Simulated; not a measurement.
Task: Predict a relaxed structure of NbCpO(NMe2)2 (C₉H₁₇N₂NbO), charge 0, singlet, at r2SCAN-D4/def2-SVP.

Result: 
Cartesian coordinates in Å:
```
Nb 0.1844 0.4390 0.5562
C -1.7657 1.0573 -1.0465
C -0.8135 2.1100 -1.0920
C -0.7658 2.7190 0.1927
C -1.6773 2.0307 1.0370
C -2.2872 0.9972 0.2731
H -2.0375 0.4009 -1.8749
H -0.2217 2.4035 -1.9601
H -0.1213 3.5476 0.4889
H -1.8531 2.2401 2.0930
H -3.0278 0.2848 0.6391
O 1.0716 0.9537 1.9352
N 1.6125 0.1467 -0.8214
C 3.0146 0.4580 -0.6296
C 1.3409 -0.3417 -2.1529
H 3.6481 -0.4362 -0.8066
H 3.1968 0.8109 0.3945
H 3.3577 1.2431 -1.3370
H 0.2741 -0.5882 -2.2857
H 1.6107 0.4042 -2.9326
H 1.9196 -1.2638 -2.3698
N -0.4340 -1.3967 1.0750
C -1.1843 -2.2563 0.1899
C -0.2514 -1.9871 2.3854
H -0.6740 -3.2316 0.0469
H -1.3064 -1.8038 -0.8085
H -2.2010 -2.4741 0.5843
H 0.3380 -1.3221 3.0312
H -1.2253 -2.1850 2.8824
H 0.2783 -2.9598 2.3128
```
Point group Cs (tolerance 0.1 Å). The metal has 8 neighbours: C 2.60 Å, C 2.55 Å, C 2.50 Å, C 2.50 Å, C 2.55 Å, O 1.72 Å, N 2.01 Å, N 2.01 Å. This is one stationary point.

In the def2 sets Nb takes a core potential; there is no spin–orbit coupling. The relaxation made no stability test and no search for a lower SCF solution.

Run time: the r2SCAN-D4/def2-SVP relaxation behind this (30 atoms in its input) needed 1.8 min on 4 threads of Arm Neoverse V2. The command was `dft run in.yaml --threads 4 --pin off --events-out ev --progress --plain --max-ram 6963MiB`. The host was shared, so the time is rough. The program was a development build.
